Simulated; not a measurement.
The numbers below are computed, except where a source is named.
Species: Cs3+. Configuration: [Kr] 4d9 5s2 5p4 4f1 (not the ground configuration).

Code: a radial shooting solver on a logarithmic mesh with Libxc functionals. Model: scalar-relativistic Kohn-Sham, PBEsol, spin-polarised, spherical densities, point nucleus; open shells are filled with parallel spins first (spin-orbit coupling, left out, can overturn this in heavy ions).

Energy parts (eV):
part                      energy
total                 -211662.59
kinetic                223011.51
electron-nucleus      -510539.33
Hartree                 80970.82
exchange-correlation    -5105.59

Orbitals (lengths in bohr, moments of r in powers of bohr; r(max) is where P^2 peaks; r(90%) holds 90 % of the orbital's charge):
| orbital | occ. | eigenvalue (eV) | r(max) | <r^4> | r(90%) | <r^2> |
|---|---|---|---|---|---|---|
| 1s up | 1 | -35821.78 | 0.01679 | 2.248e-06 | 0.0470 | 0.0009256 |
| 1s down | 1 | -35821.66 | 0.01679 | 2.248e-06 | 0.0470 | 0.0009256 |
| 2s up | 1 | -5651.905 | 0.09491 | 0.0003780 | 0.173 | 0.01484 |
| 2s down | 1 | -5651.447 | 0.09491 | 0.0003780 | 0.173 | 0.01484 |
| 2p up | 3 | -5074.793 | 0.07620 | 0.0002744 | 0.160 | 0.01178 |
| 2p down | 3 | -5074.383 | 0.07619 | 0.0002744 | 0.160 | 0.01177 |
| 3s up | 1 | -1203.518 | 0.2726 | 0.01585 | 0.439 | 0.1022 |
| 3s down | 1 | -1203.048 | 0.2726 | 0.01583 | 0.439 | 0.1022 |
| 3p up | 3 | -1017.849 | 0.2666 | 0.01659 | 0.445 | 0.1023 |
| 3p down | 3 | -1017.342 | 0.2666 | 0.01656 | 0.445 | 0.1022 |
| 3d up | 5 | -745.3856 | 0.2202 | 0.01414 | 0.429 | 0.08831 |
| 3d down | 5 | -744.8047 | 0.2202 | 0.01411 | 0.428 | 0.08825 |
| 4s up | 1 | -255.3193 | 0.6414 | 0.4276 | 0.996 | 0.5412 |
| 4s down | 1 | -253.4287 | 0.6413 | 0.4268 | 0.995 | 0.5408 |
| 4p up | 3 | -195.6753 | 0.6713 | 0.5707 | 1.07 | 0.6160 |
| 4p down | 3 | -193.7659 | 0.6712 | 0.5688 | 1.07 | 0.6152 |
| 4d up | 5 | -108.7296 | 0.7169 | 1.039 | 1.25 | 0.7944 |
| 4d down | 4 | -106.7551 | 0.7166 | 1.030 | 1.24 | 0.7914 |
| 5s up | 1 | -56.4933 | 1.502 | 13.29 | 2.35 | 3.036 |
| 5s down | 1 | -53.9797 | 1.500 | 13.61 | 2.37 | 3.061 |
| 5p up | 3 | -41.6101 | 1.688 | 22.97 | 2.70 | 3.954 |
| 5p down | 1 | -39.2086 | 1.693 | 24.34 | 2.74 | 4.048 |
| 5d up | 0 | -22.5088 | 2.197 | 79.82 | 3.71 | 7.206 |
| 4f up | 1 | -21.7098 | 0.8710 | 15.44 | 2.42 | 2.520 |
| 5d down | 0 | -20.7195 | 2.250 | 93.65 | 3.86 | 7.766 |
| 4f down | 0 | -19.5548 | 0.8658 | 17.72 | 2.49 | 2.632 |
| 6s up | 0 | -19.4743 | 3.390 | 283.4 | 5.04 | 14.29 |
| 6s down | 0 | -18.5722 | 3.453 | 307.6 | 5.15 | 14.88 |
| 6p up | 0 | -15.3338 | 3.940 | 511.8 | 5.85 | 19.19 |

The highest occupied level is 4f up at -21.710 eV. The configuration is held as typed, so some empty levels lie below it. The density falls to 0.001 e/bohr^3 at r = 3.61 bohr.

Run on one thread of a shared host, so times are rough (Arm Neoverse V2): 0.27 s of CPU time, 0.27 s wall, 14 iterations on 2546 mesh points.
